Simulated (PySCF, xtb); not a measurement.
C4H10BN, SMILES C(/C)=N\B(C)C.

GFN2-xTB (xtb) at its own geometry gives an orbital gap of 3.95 eV and a dipole moment of 1.81 D.

The structure is a stationary point at B3LYP-D3(BJ)/def2-SVP. The structure was generated by enumeration; whether it is a known compound was not checked. Other conformers were not sampled.

### Question
What does PySCF with PBE/def2-TZVP give? (An estimate is asked for; the answer gives what the named calculation found.)

### Answer
gap 4.58 eV (levels -5.92 and -1.34 eV), dipole 1.90 D.
